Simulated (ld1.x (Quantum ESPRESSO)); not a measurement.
Dy (Z = 66): excitation energies, all-electron against TM

dysprosium, norm-conserving Troullier–Martins (Kleinman–Bylander form), made with ld1.x (Quantum ESPRESSO) 7.5 (PBE, scalar-relativistic). Core [Kr] 4d10, reference 4f10 5s2 5p6 5d0 6s0 6p0 (charge +2). Waves: 5s (bound): rc 1.20 bohr; 5p (bound): rc 2.05 bohr; 5d (bound, empty): rc 3.25 bohr; 4f (bound): rc 0.75 bohr. Local part: all-electron potential smoothed inside 1.80 bohr (lloc = -1). Core correction: a·sin(br)/r model core inside 0.82 bohr.

Energies are relative to the spin-unpolarised reference configuration 4f10 5s2 5p6 5d0 6s0 6p0; without spin polarisation the order of configurations can differ from experiment. Not all tests gave a result: 3 of 7 tests not solved or not reliable.

```csv
valence configuration,charge,ΔE all-electron (eV),error AE − PS (meV)
4f10 5s2 5p6 5d0 6s2 6p0,0,-17.903,-46
4f9 5s2 5p6 5d0 6s0 6p0,+3,25.659,-122
4f8 5s2 5p6 5d0 6s0 6p0,+4,70.353,-723
4f11 5s2 5p6 5d0 6s0 6p0,+1,-9.892,-87
```

Levels in the configuration 4f8 5s2 5p6 5d0 6s0 6p0:

| level | all-electron (eV) | pseudo (eV) |
| --- | --- | --- |
| 4f | -55.023 | -55.963 |
| 5s | -95.200 | -94.885 |
| 5p | -69.349 | -69.302 |

A Bessel basis up to 400 Ry misses an occupied level by 0.03 Ry, so cutoffs and ghosts were not judged.

Timing: the calculation behind this took 2.1 s of wall time on one thread (processor not recorded).
